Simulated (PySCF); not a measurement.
Geometries of 2 isomers of C3H8N2OSi, from PBE0-D3(BJ)/def2-SVP geometry optimisation, gas phase (PySCF). One conformer each, no zero-point energy, no frequencies.

**Question.** Which isomer lies lower at this level?
A.
```xyz
15
angstrom
O      3.483   -0.928    0.103
C      2.456   -0.484   -0.354
Si     0.723   -0.819    0.420
N      0.027    0.589    1.155
C     -0.978    1.183    0.288
C     -1.595    0.027   -0.501
N     -0.503   -0.886   -0.804
H      2.490    0.201   -1.253
H      0.894   -1.987    1.339
H      0.509    1.221    1.782
H     -1.758    1.701    0.872
H     -0.550    1.924   -0.417
H     -2.070    0.409   -1.421
H     -2.389   -0.451    0.107
H     -0.753   -1.716   -1.325
```
B.
```xyz
15
angstrom
O      2.863    0.480   -0.860
C      1.981   -0.351   -0.859
N      0.785   -0.163   -0.251
C     -0.277   -1.154   -0.165
C     -1.568   -0.369    0.070
N     -1.211    0.735    0.946
Si     0.378    1.348    0.591
H      2.084   -1.340   -1.372
H     -0.098   -1.842    0.681
H     -0.335   -1.754   -1.087
H     -2.325   -1.022    0.535
H     -1.979   -0.034   -0.905
H     -1.982    1.301    1.275
H      1.184    1.625    1.812
H      0.464    2.519   -0.330
```

**Answer.** B. That is `O=CN1CCN[SiH2]1`, 22.8 kcal/mol below the other.

```tsv
SMILES	atoms numbered as above	E (Eh)	relative (kcal/mol)	relative (kJ/mol)	dipole (D)
O=CN1CCN[SiH2]1	[O:1]=[CH:2][N:3]1[CH2:4][CH2:5][NH:6][SiH2:7]1	-592.62977	0.0	0.0	4.44
O=C[SiH]1NCCN1	[O:1]=[CH:2][SiH:3]1[NH:4][CH2:5][CH2:6][NH:7]1	-592.59346	22.8	95.3	3.27
```

As drawn, the lower has a C(=O)–N unit, which the higher lacks; the higher has an Si–C bond, which the lower lacks.

Cost: of two timed runs behind this (PBE0-D3(BJ)/def2-SVP geometry optimisation; inputs of 15 atoms), the shorter took 2.6 min of wall time and the longer 3.2 min, on one thread of Arm Neoverse V1 or Intel Xeon at 2.5 GHz. The hosts were shared with other jobs, which can slow a run.
